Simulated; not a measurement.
Reactions of `[NH2][Mo](=[O])(=[O])[OH]`.

Gas-phase electronic energies from the program, PBE0-D4/def2-TZVP geometries. CCSD(T)/CBS is the MP2 limit (def2-TZVPP, def2-QZVPP) plus CCSD(T) − MP2 in def2-TZVPP, frozen cores. def2 core potentials past Kr. For Br, Ge, Mo outer-core shells are correlated without core-valence functions, which leaves a few kJ/mol of doubt a bond. Scalar relativity is left out up to krypton. One conformer a species, not always the lowest.

```json
{"reaction": "`[NH2][Mo](=[O])(=[O])[OH]` + `[NH2][Al]([Cl])[Br]` → `[NH2][Mo](=[O])(=[O])[Cl]` + `[NH2][Al]([OH])[Br]`", "MP2/CBS(def2) (kJ/mol)": "-29", "CCSD(T)/CBS(def2) (kJ/mol)": "-14"}
{"reaction": "`[NH2][Mo](=[O])(=[O])[OH]` + `FC[NH][AlH2]` → `[NH2][Mo](=[O])(=[O])[F]` + `OC[NH][AlH2]`", "MP2/CBS(def2) (kJ/mol)": "-24", "CCSD(T)/CBS(def2) (kJ/mol)": "-22"}
{"reaction": "`[NH2][Mo](=[O])(=[O])[OH]` + `O[SiH2]C(O)(F)F` → `[O]=[Mo](=[O])([OH])[F]` + `NC(O)(F)[SiH2]O`", "MP2/CBS(def2) (kJ/mol)": "-51", "CCSD(T)/CBS(def2) (kJ/mol)": "-46"}
{"reaction": "`[NH2][Mo](=[O])(=[O])[OH]` + `C=C[SiH2]N` → `[NH2][Mo]([NH2])(=[O])=[O]` + `C=C[SiH2]O`", "MP2/CBS(def2) (kJ/mol)": "-14", "CCSD(T)/CBS(def2) (kJ/mol)": "-14"}
{"reaction": "`[NH2][Mo](=[O])(=[O])[OH]` + `CCF` → `[CH3][Mo]([NH2])(=[O])=[O]` + `OCF`", "MP2/CBS(def2) (kJ/mol)": "116", "CCSD(T)/CBS(def2) (kJ/mol)": "109"}
{"reaction": "`[NH2][Mo](=[O])(=[O])[OH]` + `F[SiH]([SiH3])[SiH2]Cl` → `[O]=[Mo](=[O])([OH])[Cl]` + `N[SiH2][SiH](F)[SiH3]`", "MP2/CBS(def2) (kJ/mol)": "-20", "CCSD(T)/CBS(def2) (kJ/mol)": "-7"}
{"reaction": "`[NH2][Mo](=[O])(=[O])[OH]` + `O[SiH2][GeH3]` → `[O]=[Mo](=[O])([OH])[OH]` + `N[SiH2][GeH3]`", "MP2/CBS(def2) (kJ/mol)": "15", "CCSD(T)/CBS(def2) (kJ/mol)": "15"}
```

Largest T1 diagnostic: 0.025, for `[O]=[Mo](=[O])([OH])[OH]`.

Wall times of runs on species here (6 to 13 atoms): PBE0-D4/def2-TZVPP single point (22 runs), 0.9 to 8 s each; MP2/def2-QZVPP single point (22 runs), 4.3 to 59 s each; PBE0-D4/def2-TZVP relaxation (22 runs), 6.5 s to 1.8 min each; PBE0-D4/def2-TZVP vibrational analysis (19 runs), 24 s to 5.3 min each; CCSD(T)/def2-TZVPP single point (22 runs), 7.5 s to 7.6 min each. They ran on 2 to 4 threads of various AMD EPYC, Arm Neoverse and Intel Xeon processors (where recorded). Some hosts were shared, and the program was a development build.
